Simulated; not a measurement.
Consider the redistribution: `NC[O][GaH2]` + `S[CH2][GeH3]` → `S[CH2][GaH2]` + `NC[O][GeH3]`.

Calculated with an electronic-structure code (gas phase, PBE0-D4/def2-TZVP geometries, no zero-point term in ΔE). CCSD(T)/CBS is the MP2 limit (def2-TZVPP, def2-QZVPP) plus CCSD(T) − MP2 in def2-TZVPP, frozen cores. DFT in def2-TZVPP. B3LYP here is the variant with VWN-RPA as its local correlation; programs differ in this. For Ga, Ge outer-core shells are correlated without core-valence functions, which leaves a few kJ/mol of doubt a bond. Scalar relativity is left out up to krypton. Each species was taken in one conformer, which may not be the lowest. Close contacts that the SMILES don't draw, and that count in the energies: Ga···S 2.62 Å in `S[CH2][GaH2]`.

Problem. Is it downhill or uphill in electronic energy at CCSD(T)/CBS, and by how much? (Best estimate.)

Solution. The program gave: Uphill: ΔE = +28.6 kJ/mol.

Problem. What do these levels give: PBE-D4, r2SCAN-D4, PBE0-D4, B3LYP-D4, B2PLYP, PBE, r2SCAN, PBE0, B3LYP, CCSD/def2-TZVPP, CCSD(T)/def2-TZVPP, CCSD/CBS(def2)? (An estimate is asked.)

Solution. The program gave: PBE-D4 26.6, r2SCAN-D4 24.4, PBE0-D4 26.6, B3LYP-D4 31.6, B2PLYP 31.5, PBE 26.9, r2SCAN 24.4, PBE0 26.8, B3LYP 32.1, CCSD/def2-TZVPP 31.2, CCSD(T)/def2-TZVPP 29.4, CCSD/CBS(def2) 30.3 kJ/mol.

Largest T1 diagnostic among the species: 0.015.

In def2-TZVPP, CCSD(T) changes the Hartree–Fock value by −5.5 kJ/mol (the triples alone add −1.7 kJ/mol) and MP2 changes it by −5.8 kJ/mol.

Wall times of runs on species here (8 to 11 atoms): PBE-D4/def2-TZVPP single point (4 runs), 1.7 to 3.6 s each; B3LYP-D4/def2-TZVPP single point (4 runs), 2.9 to 7 s each; PBE0-D4/def2-TZVP relaxation (4 runs), 17 to 32 s each; CCSD(T)/def2-TZVPP single point (4 runs), 63 s to 2.2 min each. They ran on 2 to 4 threads of Arm Neoverse V1 or Arm Neoverse V2. The hosts were shared, so the times are rough. The program was a development build.
